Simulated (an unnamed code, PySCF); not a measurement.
Complex: HF (SMILES F) (first 2 atoms) with C3H6O (SMILES CC(C)=O); geometry from B3LYP-D3(BJ)/def2-TZVP, rigid monomers moved along the line of their centres of mass till H2···O6 is 2.27 Å.
(charge 0, multiplicity 1):
```xyz
12

F      0.54772    -0.26638     0.36995
H     -0.02770    -0.29931     1.12957
C      1.19625     0.04921     4.19603
C     -0.28804    -0.19367     4.22328
C     -0.95216    -0.26491     5.57059
O     -0.94224    -0.32647     3.20340
H      1.38748     1.07889     4.51229
H      1.70273    -0.60030     4.91261
H      1.59819    -0.09728     3.19662
H     -2.03352    -0.28216     5.46087
H     -0.62463    -1.17469     6.08159
H     -0.64589     0.57636     6.19568
```

Monomers are frozen at their geometry in the pair; levels with a basis set take the counterpoise correction.

Cores are frozen in the correlated methods.

Programs: unnamed code (Gaussian orbitals); PySCF for the dispersion terms. Values without a source in brackets are computed.

PBE/def2-TZVPPD gives -319.5 meV for the interaction energy.

### Question
How do the other levels lie against it? Give each less PBE: PBE-D3(BJ)/def2-TZVPPD, r2SCAN/def2-TZVPPD, B3LYP/def2-TZVPPD, wB97M-V/def2-TZVPPD, MP2/aug-cc-pVDZ, CCSD(T)/aug-cc-pVDZ.

### Answer
PBE-D3(BJ)/def2-TZVPPD -22.6; r2SCAN/def2-TZVPPD -12.3; B3LYP/def2-TZVPPD 13.5; wB97M-V/def2-TZVPPD -9.9; MP2/aug-cc-pVDZ 15.9; CCSD(T)/aug-cc-pVDZ 12.2 meV. 3 of 6 lie above PBE; the widest gap is to PBE-D3(BJ)/def2-TZVPPD.

The unnamed code is a program for electronic structure.
